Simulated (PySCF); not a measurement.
arsenic trifluoride (AsF3), singlet, geometry from GFN2-xTB. Base run: DF-M062X/def2-TZVPD (PySCF).

PySCF was given this input:
```python
from pyscf import gto, scf, dft
import numpy

mol = gto.Mole()
mol.atom = '''
    F    -0.84302752   -1.17072944   -0.50769894
    As    0.01319427   -0.00551619    0.42391172
    F     1.41634737   -0.12051314   -0.56435604
    F    -0.62169883    1.31146860   -0.48228800
'''
mol.basis = 'def2-tzvpd'
mol.verbose = 4
mol.build()
print('smallest overlap eigenvalue', numpy.linalg.eigvalsh(mol.intor('int1e_ovlp'))[0])

mf = dft.RKS(mol)
mf.xc = 'm062x'
mf = mf.density_fit(auxbasis='def2-universal-jkfit')
mf.kernel()
mf.analyze()
```

The base run was repeated with changes; each row names its change, and settings that it needs were set with it.

| change | ΔE vs base (mEh) | basis functions | orbitals kept | dipole (D) | SCF cycles | outcome |
|---|---|---|---|---|---|---|
| base | 0.000 | 174 | 174 | 2.89 | 9 | converged |
| remove_linear_dep_ threshold = 1e-6 | 0.000 | 174 | 174 | 2.89 | 9 | converged |
| remove_linear_dep_ threshold = 1e-4 | 0.000 | 174 | 174 | 2.89 | 9 | converged |
| remove_linear_dep_ threshold = 1e-3 | - | 174 | - | - | 50 | not converged |
| remove_linear_dep_ threshold = 1e-8 | 0.000 | 174 | 174 | 2.89 | 9 | converged |
| remove_linear_dep_ threshold = 1e-5 | 0.000 | 174 | 174 | 2.89 | 9 | converged |
| cart = on | -11.377 | 200 | 200 | 2.92 | 9 | converged |
| remove_linear_dep_ threshold = 1e-2 | - | 174 | - | - | 50 | not converged |
